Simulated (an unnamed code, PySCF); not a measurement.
This PySCF input computes a B3LYP/def2-TZVPD energy:

```python
from pyscf import gto, scf, dft

mol = gto.M(
    atom='''
    B    -0.43661856   -0.76965890   -1.10615477
    H     0.34896007   -1.70157442   -1.19043560
    P     0.13753784    0.31066680    0.28713562
    H    -0.92010685    1.04893702    0.86718458
    H     0.69117203   -0.15907006    1.54699049
    ''',
    basis='def2-tzvpd',
    charge=-1,
    spin=0,
    verbose=4,
)

mf = dft.RKS(mol, xc='b3lyp').density_fit(auxbasis='def2-universal-jkfit')
mf.grids.level = 3
mf.conv_tol = 1e-9
mf.max_cycle = 100
mf.max_memory = 1500
mf.kernel()
if not mf.converged:
    mf = mf.newton()
    mf.kernel(mf.make_rdm1())
mf.analyze()
```

**Question.** Write the same calculation for the unnamed code and say what it gives.

**Answer.** 
Unnamed-code input:
```yaml
crystal:
  periodic: [false, false, false]
  atoms:
    - {symbol: B, position_ang: [-0.43661856, -0.76965890, -1.10615477]}
    - {symbol: H, position_ang: [0.34896007, -1.70157442, -1.19043560]}
    - {symbol: P, position_ang: [0.13753784, 0.31066680, 0.28713562]}
    - {symbol: H, position_ang: [-0.92010685, 1.04893702, 0.86718458]}
    - {symbol: H, position_ang: [0.69117203, -0.15907006, 1.54699049]}
basis:
  gaussian:
    orbitals: def2-TZVPD
hamiltonian:
  xc: {name: B3LYP}
total_charge: -1
output: {forces: true}
```
It gives -367.97738 Eh, and PySCF -367.97743 Eh, a difference of 0.04 mEh, from the treatment of integrals and grids.
